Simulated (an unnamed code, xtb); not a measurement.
**C2H4F3Si: 3 structures ranked**

3 gas-phase structures of C2H4F3Si, found in a search over its isomers (lower ones may exist). Each was relaxed with GFN2-xTB; where two conformers were screened, the lower at r2SCAN-D4/def2-SVP is listed:

A. `C[C](F)[SiH](F)F`, a doublet
B. `[CH2]C[Si](F)(F)F`, a doublet
C. `C[CH][Si](F)(F)F`, a doublet

Question: Make a reasoned guess at their ranking by r2SCAN-D4/def2-SVP single-point energy.

Answer: Calculated order at r2SCAN-D4/def2-SVP: C (0.000), B (0.159), A (2.125) eV.

Energies above the lowest of each column, in eV; the last columns are at PBE0-D3(BJ)/def2-SVP geometries:

```
structure  GFN2-xTB  HF/STO-3G  r2SCAN-D4/def2-SVP  PBE0-D3(BJ)/def2-SVP  CCSD(T)/def2-SVP + ΔMP2/def2-TZVPP
        C     0.000      0.000               0.000                 0.000                               0.000
        B     0.402      0.169               0.159                 0.159                               0.117
        A     1.288      0.856               2.125                 2.061                               2.416
```

Every level run on C puts it lowest or level with the lowest. Flexible structures stand in one conformer each, not always the lowest. The ΔMP2 step shifts differences by up to 0.237 eV, which makes them less sure. Open shells are spin-unrestricted. ΔMP2 is the change of the MP2 energy from the smaller to the larger basis.

Programs: unnamed code, xtb 6.7.1.

Wall-clock times with 10 atoms in the input: unnamed code (19 runs), 0.22 s to 3 min each. They ran on 2 threads of Arm Neoverse V1. Each time covers all that its run computed. The hosts were shared, so the times are rough. The unnamed code was a development build.
